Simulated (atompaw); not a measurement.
# PBE PAW (atompaw) dataset for Te, scalar-relativistic all-electron reference.

Input for atompaw 4.2.0.5:

```
Te 52
GGA-PBE scalarrelativistic loggrid 1500 logderivrange -3 5 201
5 5 4 0 0 0
5 0 1.5
5 1 4.5
0 0 0
c
c
c
c
v
c
c
c
v
c
c
2
2.05 1.80 1.75 1.60
y
3.2
n
y
2.15
n
y
0.4
y
1.7
n
custom rrkj gramschmidtortho besselshape
3 1 vpsmatchnc
2.05
2.05
2.05
1.65
1.60
1.60
PWSCFOUT
UPFDX 0.0125d0 UPFXMIN -7.d0 UPFZMESH 52.d0
END
```

Command:

```bash
atompaw < Te.input > Te.log
```

Resulting log (summary file):

```
[... start of the log left out ...]
   Valence                  :     -362.05502612422401

 PAW parameters:
       lmax =            2
         rc =    2.0512972705125461
        irc =         1080
   rc_shape =    1.8154728700620852
    rc_vloc =    1.7532171187566057
    rc_core =    1.6067574612453746
   Vloc: VPS match (norm-conservation) with l= 3;e=   1.0000E+00
   Projector type: RRKJ pseudization + Gram-Schmidt ortho.
   Bessel compensation charge shape zeroed at   1.8155E+00

 Number of basis functions     6
 No.   n  nodes  l      Energy         Cp coeff         Occ
  1    5    4    0   -0.1138464E+01  0.1000000E+01  0.1500000E+01
  2  999    5    0    0.3200000E+01  0.2919538E-01  0.0000000E+00
  3    5    3    1   -0.4581260E+00  0.1000000E+01  0.4500000E+01
  4  999    4    1    0.2150000E+01  0.3466588E-01  0.0000000E+00
  5  999    2    2    0.4000000E+00  0.1000000E+01  0.0000000E+00
  6  999    3    2    0.1700000E+01  0.9568931E+00  0.0000000E+00

 Eigenvalues of overlap operator (in the basis of projectors):
    1       -5.20058414E+00
    2       -1.27659604E+00
    3        1.74895796E-01
    4        1.56835848E+00
    5        7.39008250E+01
    6        4.91164301E+03

The overlap operator has at least one negative eigenvalue!
It might be not positive definite...
Program is stopping.
This probably means that your projectors are too similar
or that your PAW basis is incomplete.
Advice: try to change your input parameters (f.i. : reference energies).
```

The run stopped because the overlap operator built from these waves and projectors is not positive definite.

The run took about 4.9 s on one core of a shared server CPU.
